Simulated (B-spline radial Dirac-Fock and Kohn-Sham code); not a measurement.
Binding energies of Po³⁶⁺ at several levels of theory

System: polonium as Po³⁶⁺, configuration [Kr] 4d10 4f2.

The density-functional columns are spherical, spin-unpolarised Dirac-Kohn-Sham results without Breit or QED terms: −ε is minus the orbital energy of the initial state and ΔSCF the difference of two total energies. The reference in the last column comes from Dirac-Fock ΔSCF + Breit + QED. All numbers are from an atomic code on a B-spline grid, in eV; a selection of levels is shown. For the 1s level of heavy atoms much of the gap between ΔSCF and the reference is the Breit and QED part, -537.2 eV here; for other levels the error of the functional can be larger.

| level | LDA −ε | LDA ΔSCF | Dirac-Fock |
| --- | --- | --- | --- |
| K (1s) | 94386.4 | 95077.8 | 94550.4 |
| L1 (2s) | 18192.2 | 18342.3 | 18393.7 |
| L2 (2p1/2) | 17554.6 | 17742.4 | 17696.3 |
| L3 (2p3/2) | 15101.9 | 15259.6 | 15269.4 |
| M1 (3s) | 5486.2 | 5545.9 | 5605.6 |
| M2 (3p1/2) | 5197.6 | 5260.8 | 5295.5 |
| M3 (3p3/2) | 4640.9 | 4698.7 | 4737.7 |
| M4 (3d3/2) | 4167.6 | 4233.8 | 4240.6 |
| M5 (3d5/2) | 4049.9 | 4114.3 | 4124.9 |
| N1 (4s) | 2237.1 | 2268.9 | 2299.4 |
| N2 (4p1/2) | 2110.3 | 2142.2 | 2161.1 |
| N3 (4p3/2) | 1948.1 | 1978.1 | 1998.9 |
| N4 (4d3/2) | 1743.0 | 1773.6 | 1774.2 |
| N5 (4d5/2) | 1710.1 | 1740.1 | 1741.8 |
| N6,7 (4f) | 1452.1 | 1484.4 | 1481.5 |

Values without a named source are computed, but for edge energies of neutral atoms, which are taken from tables.
